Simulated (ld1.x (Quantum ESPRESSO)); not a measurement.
## boron PAW: all-electron and pseudo phase curves

B, PAW, made with ld1.x (Quantum ESPRESSO) 7.5 (PBE, scalar-relativistic). Core [He], reference 2s1.5 2p1.5. Waves: 2s (bound): rcut 1.55, rcutus 1.70 bohr; 2s channel at 1.3 Ry: rcut 1.55, rcutus 1.70 bohr; 2p (bound): rcut 3.75, rcutus 4.20 bohr; 2p channel at 1.7 Ry: rcut 3.75, rcutus 4.20 bohr; 3d channel at 0.05 Ry: rcut 3.95, rcutus 4.20 bohr. Local part: all-electron potential smoothed inside 1.40 bohr (lloc = -1). Core correction: Bessel-smoothed model core inside 1.50 bohr. Augmentation charge: GAUSS, radius 1.25 bohr.

The phase is arctan(r·u′/u) with u = r·R(r), unwrapped; energies in Ry, scanned from -3 to 5 Ry. A pole is an energy at which the radial function vanishes at the test radius. The pseudo phase is shifted by a multiple of π to meet the all-electron one at the reference energy, and phase errors are pseudo minus all-electron; the curves can meet again beyond the range given. Levels narrower than the energy grid can be missing from the lists of poles.

Problem. For each channel, where are the poles, and over which energies does the pseudopotential scatter like the atom?

Solution.

| channel | radius (bohr) | reference energy (Ry) | poles, all-electron | poles, pseudo | unbroken range about the reference energy with phases within 0.05 rad | phase error 1 Ry above the reference energy (rad) |
| --- | --- | --- | --- | --- | --- | --- |
| s | 4.52 | -0.71 | -0.68, 1.13, 3.91 | -0.68, 1.13, 3.91 | the whole range | +0.000 |
| p | 4.52 | -0.28 | -0.22, 1.30, 3.81 | -0.21, 1.31, 4.14 | below 0.2 | +0.062 |
| d | 4.52 | 0.05 | 0.98, 3.02 | 1.02, 4.25 | below 1.4 | +0.018 |

Phases in the d channel:

```csv
E (Ry),all-electron,pseudo
-3.00,1.446,1.446
-2.76,1.441,1.441
-2.52,1.435,1.435
-2.28,1.429,1.429
-2.04,1.421,1.421
-1.80,1.413,1.413
-1.56,1.402,1.402
-1.32,1.389,1.389
-1.08,1.372,1.372
-0.84,1.350,1.350
-0.60,1.319,1.319
-0.36,1.271,1.271
-0.12,1.183,1.183
0.12,0.967,0.967
0.36,0.017,0.025
0.60,-1.204,-1.193
0.84,-1.489,-1.477
1.08,-1.617,-1.597
1.32,-1.728,-1.685
1.56,-1.909,-1.785
1.80,-2.658,-1.959
2.04,-4.200,-2.490
2.28,-4.505,-3.837
2.52,-4.610,-4.338
2.76,-4.668,-4.495
3.00,-4.710,-4.572
3.24,-4.747,-4.617
3.48,-4.785,-4.649
3.72,-4.835,-4.673
3.96,-4.918,-4.692
4.20,-5.131,-4.709
4.44,-6.335,-4.724
4.68,-7.463,-4.738
4.92,-7.662,-4.752
```

The calculation behind this took 0.78 s of wall time on one thread (processor not recorded).
